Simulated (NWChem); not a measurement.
```json
[
 {"": "A", "SMILES": "CC[Se]N", "formula": "C2H7NSe", "geometry optimised at": "B3LYP/6-31G* (spherical d)"},
 {"": "B", "SMILES": "F[C@H]1C=C(Cl)C1", "formula": "C4H4ClF", "geometry optimised at": "PBE0/def2-SVP"},
 {"": "C", "SMILES": "[NH2][Ge][Br]", "formula": "GeNH2Br, singlet", "geometry optimised at": "PBE0/def2-SVP"},
 {"": "D", "SMILES": "FC1=COCO1", "formula": "C3H3FO2", "geometry optimised at": "PBE0/def2-SVP"}
]
```

Q: Rank by dipole moment, lowest first, as NWChem gives it at PBE/3-21G. Flexible species stand in one conformer each, which need not be the lowest.

A: D (0.77 D), B (1.11 D), A (2.71 D), C (3.59 D)
